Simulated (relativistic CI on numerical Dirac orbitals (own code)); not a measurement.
**Hyperfine structure of Th²³⁺, mass number 229**

Computed by Dirac-Coulomb-Breit CI, KLI orbitals optimised for each configuration, a model potential for QED, unscaled Slater integrals (own radial code, finite nucleus).

CI space (outside the closed core [Kr] 4d10): 4f¹⁴5s²5p⁵, 4f¹⁴5s5p⁶, 4f¹⁴5s²5p⁴5d, 4f¹⁴5s5p⁵5d, 4f¹⁴5s²5p⁴5f, 4f¹³5s²5p⁶, 4f¹⁴5s5p⁵5f, 4f¹⁴5s²5p⁴5g, 4f¹⁴5p⁶5d, 4f¹⁴5s²5p⁴6s, 4f¹⁴5s5p⁴5d², 4f¹⁴5s5p⁵5g, 4f¹⁴5p⁵5d², 4f¹⁴5p⁴5d³, 4f¹⁴5p⁴5d²5f, 4f¹³5p⁶5d². Double excitations out of closed p, d and f shells are left out; levels of such configurations are missing from the list, as are those of other unlisted configurations, and high levels can miss mixing partners. These lack a partner that the ground configuration has and come out too high: 4f¹⁴5s²5p⁴5g, 4f¹⁴5s²5p⁴6s.

Nuclear spin I = 5/2, μ = 0.46 μN, Q = 3.11 b (tables of Stone and Pyykkö). The electronic factors are computed for point nuclear moments, without core polarisation or the Bohr-Weisskopf and QED corrections.

```
             Level   E (eV)  A (GHz)  B (GHz)
 4f¹⁴5s²5p⁵ ²P°3/2    0.000    4.945     -175
 4f¹⁴5s²5p⁵ ²P°1/2   55.901     64.4         
4f¹⁴5s²5p⁴5d ²D3/2   99.461    2.318     89.6
4f¹⁴5s²5p⁴5d ⁴F9/2  102.282     2.66     52.6
4f¹⁴5s²5p⁴5d ²D5/2  110.220    1.209      185
   4f¹⁴5s5p⁶ ²S1/2  122.311    146.6
```

Levels with J = 0, under 50 % of one LS term, or S terms without an open s electron are left out. Small factors come from cancelling terms and can be off by tens of per cent or more.

At this charge energies of transitions that change n are usually good to better than 1 %, and those within a shell (Δn = 0) to a few per cent.

(1) Give the hyperfine levels of 4f¹⁴5s²5p⁵ ²P°1/2 relative to its centre of gravity.

Results:

(1) With K = F(F + 1) − I(I + 1) − J(J + 1), E = AK/2: F = 2: -112.7, F = 3: 80.5 GHz.

LS names give the leading component of a level, which can be under half, so a name can repeat, a term be missing and a line seem to break the LS rules.

The calculation behind this took 2.1 s of wall time on one thread of Arm Neoverse V2. The host was shared with other jobs.
